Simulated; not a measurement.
The gradient vanishes at this geometry of [SnCl2]+ (point group C2v).

```xyz
3

Sn     0.0169    -0.0067     1.3280
Cl     0.9219     1.1048    -0.6703
Cl    -0.9389    -1.0980    -0.6578
```
Charge +1, spin multiplicity 4.

Minimum or saddle, according to PBE/def2-TZVP with def2 ECPs, unrestricted?

Minimum. Vibrational wavenumbers (cm⁻¹): 126, 250, 279. At this level the state lies 89.2 kcal/mol above the end found at multiplicity 2. At this point <S²> = 3.75. Spin–orbit coupling is left out, which matters for heavy atoms.
